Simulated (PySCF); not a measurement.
## Continuum solvent and chemical shifts

Geometry (Å), atoms numbered from 1 in this order:
```xyz
20

Si    3.507   -1.345   -0.306
N     2.111   -0.421   -0.785
Si    1.296    0.863    0.064
C    -0.557    0.573    0.017
C    -1.466    1.640    0.066
C    -2.841    1.410    0.054
C    -3.328    0.105   -0.013
C    -2.439   -0.967   -0.069
C    -1.065   -0.733   -0.053
H     3.585   -1.322    1.184
H     3.368   -2.755   -0.788
H     4.799   -0.817   -0.852
H     1.805   -0.559   -1.746
H     1.839    0.845    1.457
H     1.555    2.220   -0.517
H    -1.096    2.669    0.107
H    -3.536    2.253    0.092
H    -4.406   -0.076   -0.026
H    -2.818   -1.991   -0.126
H    -0.370   -1.576   -0.105
```

GIAO PBE0/pcSseg-1 in PySCF 2.14 on one PBE0-D3(BJ)/def2-SVP conformer, non-relativistic, equivalent nuclei averaged. Solvents enter as an IEF-PCM continuum (acetone with ε = 20.5, dimethylsulfoxide with ε = 46.8) around the gas-phase geometry. Shifts are referred to TMS computed in the same medium.

Gas phase, δ in ppm: Si3 -27.4, Si1 -48.4, C5/C9 140.2, C4 139.2, C7 136.1, C6/C8 133.5, H16/H20 7.78, H17/H19 7.51, H18 7.50, H14/H15 5.23, H10/H11/H12 4.88, H13 -0.50. Dipole moment 1.31 D.

(1) How does each δ change in the continuum?

(2) Which nuclei move most (in ppm), and what does the model miss?

Answers

(1) 
```csv
atoms,environment,"Δδ, acetone","Δδ, dimethylsulfoxide"
Si3,"silicon bonded to C, N, 2 H",-0.8,-0.9
Si1,"silicon bonded to N, 3 H",-0.2,-0.2
C5/C9,aromatic CH,+1.4,+1.4
C4,substituted aromatic carbon,+1.4,+1.4
C7,aromatic CH,+1.7,+1.8
C6/C8,aromatic CH,+1.4,+1.5
H16/H20,hydrogen on an aromatic CH,+0.15,+0.16
H17/H19,hydrogen on an aromatic CH,+0.21,+0.23
H18,hydrogen on an aromatic CH,+0.23,+0.24
H14/H15,"hydrogen on a silicon bonded to C, N",-0.08,-0.09
H10/H11/H12,hydrogen on a silicon bonded to N,-0.08,-0.08
H13,hydrogen on a nitrogen bonded to 2 Si,+0.68,+0.71
```

Changes are relative to the gas phase. The dipole moment becomes 1.65 D in acetone, 1.67 D in dimethylsulfoxide.

(2) C7 (aromatic CH, +1.8 ppm) in dimethylsulfoxide. A continuum only polarises the solute; specific hydrogen bonds, the anisotropy of aromatic solvents and changes of geometry or conformer are outside it.

Timing: 3 timed runs behind this (PBE0/pcSseg-1 NMR shielding; inputs of 20 atoms) took 47 to 55 s of wall time each, on one thread of Arm Neoverse V1. The hosts were shared with other jobs.
